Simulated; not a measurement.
Pa II, configuration [Rn] 5f2 7s2 (the NIST ground configuration). All-electron calculation, non-relativistic Kohn-Sham, TPSS, spin-polarised, spherical densities, point nucleus; open shells are filled with parallel spins first (spin-orbit coupling, left out, can overturn this in heavy ions); meta-GGA in the generalised Kohn-Sham scheme; relativity is left out, which matters for an element this heavy. Program: a radial shooting solver on a logarithmic mesh with Libxc functionals.

Radial electron density D(r) = 4 pi r^2 rho(r):

```
   r/bohr * D(r) (the largest magnitude, 168, reaches the edge; | marks zero)
0.0005507 |*
0.0006463 |*
0.0007584 |*
  0.00089 | *
 0.001044 | *
 0.001226 |  *
 0.001438 |   *
 0.001688 |    *
 0.001981 |     *
 0.002324 |       *
 0.002728 |         *
 0.003201 |            *
 0.003756 |               *
 0.004408 |                  *
 0.005173 |                      *
 0.006071 |                          *
 0.007124 |                              *
  0.00836 |                                  *
 0.009811 |                                    *
  0.01151 |                                     *
  0.01351 |                                     *
  0.01586 |                                    *
  0.01861 |                                   *
  0.02183 |                                   *
  0.02562 |                                    *
  0.03007 |                                        *
  0.03529 |                                             *
  0.04141 |                                                   *
  0.04859 |                                                      *
  0.05702 |                                                     *
  0.06692 |                                                  *
  0.07853 |                                              *
   0.0929 |                                               *
    0.109 |                                                  *
   0.1279 |                                                    *
   0.1501 |                                                 *
   0.1762 |                                         *
   0.2067 |                                  *
   0.2426 |                                  *
   0.2847 |                                      *
   0.3341 |                                     *
   0.3921 |                              *
   0.4601 |                   *
     0.54 |             *
   0.6336 |           *
   0.7436 |           *
   0.8726 |         *
    1.024 |      *
    1.202 |   *
     1.41 |  *
    1.655 |  *
    1.942 | *
    2.279 |*
    2.674 |*
    3.138 *
    3.683 *
    4.322 *
    5.072 *
    5.952 *
    6.985 *
    8.197 *
    9.619 *
    11.29 *
```

D(r) has 4 maxima, at r = 0.0125, 0.0514, 0.128, 0.308 bohr, and minima at 0.0211, 0.0851, 0.226 bohr, inside which lie 1.90, 11.43, 30.88 electrons.

Time and hardware: the run behind this needed 0.28 s (wall time) on one thread (processor not recorded).
